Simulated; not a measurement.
The neptunium ion Np23+, configuration [Xe] 4f14 5d2. Calculated with a radial shooting solver on a logarithmic mesh with Libxc functionals: non-relativistic Kohn-Sham, LB94 model potential, spin-polarised, spherical densities, point nucleus; open shells are filled with parallel spins first (spin-orbit coupling, left out, can overturn this in heavy ions); relativity is left out, which matters for an element this heavy.

X-ray form factor f0, the Fourier transform of the density (f0(0) = 70):

sin(theta)/lambda (1/angstrom),f0 (electrons)
0.05,69.803
0.1,69.221
0.15,68.271
0.2,66.986
0.25,65.408
0.3,63.583
0.4,59.403
0.5,54.860
0.6,50.305
0.8,42.036
1,35.329
1.25,28.766
1.5,23.643
2,16.910

Time and hardware: the calculation behind this took 0.44 s of wall time on one thread (processor not recorded).
